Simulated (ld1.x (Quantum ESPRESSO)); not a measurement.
# antimony (Sb) TM: all-electron and pseudo phase curves

```
Element                 : antimony
Generator               : ld1.x (Quantum ESPRESSO) 7.5
Type                    : norm-conserving Troullier–Martins (Kleinman–Bylander form)
Functional              : PBE
Relativity              : fully relativistic
Frozen core             : [Kr] 4d10
Valence charge          : 5
Reference configuration : 5s2 5p2.5 (charge +0.5)
Partial waves           : 5s (bound): rc 1.50 bohr; 5p (bound): rc 1.75 bohr
Local potential         : all-electron potential smoothed inside 1.40 bohr (lloc = -1)
Core correction         : a·sin(br)/r model core inside 1.20 bohr
```

Open shells are filled in proportion to 2j + 1 (rel_dist='average').

The phase is arctan(r·u′/u) with u = r·R(r), unwrapped; energies in Ry, scanned from -3 to 5 Ry. A pole is an energy at which the radial function vanishes at the test radius. The pseudo phase is shifted by a multiple of π to meet the all-electron one at the reference energy, and phase errors are pseudo minus all-electron; the curves can meet again beyond the range given. Levels narrower than the energy grid can be missing from the lists of poles. Where the grid stepped over a known ghost or core level, its pole and its step of π were put in at the level’s energy.

```tsv
channel	radius (bohr)	reference energy (Ry)	poles, all-electron	poles, pseudo	unbroken range about the reference energy with phases within 0.05 rad	phase error 1 Ry above the reference energy (rad)
s	1.89	-1.22	3.97	3.67	the whole range	-0.000
p1/2	1.89	-0.64	none	-0.39	below -0.5	-2.975
p3/2	1.89	-0.59	none	-0.77	-0.7 to 0.0	+0.119
```

Note: ghost states, extra bound levels that the all-electron valence spectrum of the same l lacks: s at -89.3 eV, d at -15.1 eV, p3/2 at -10.5 eV, p1/2 at -5.4 eV. A true bound ghost makes a file unfit for plane-wave use.

Phases in the p3/2 channel:

| E (Ry) | all-electron | pseudo |
| --- | --- | --- |
| -3.00 | 1.217 | 4.327 |
| -2.52 | 1.175 | 4.284 |
| -2.04 | 1.120 | 4.229 |
| -1.56 | 1.044 | 4.153 |
| -1.08 | 0.932 | 4.043 |
| -0.60 | 0.755 | 0.755 |
| -0.12 | 0.463 | 0.498 |
| 0.36 | 0.010 | 0.121 |
| 0.84 | -0.495 | -0.331 |
| 1.32 | -0.863 | -0.712 |
| 1.80 | -1.086 | -0.968 |
| 2.28 | -1.224 | -1.132 |
| 2.76 | -1.316 | -1.242 |
| 3.24 | -1.381 | -1.319 |
| 3.72 | -1.429 | -1.377 |
| 4.20 | -1.467 | -1.421 |
| 4.68 | -1.498 | -1.457 |

Timing: the run behind this took 7.1 s of wall time on one thread (processor not recorded).
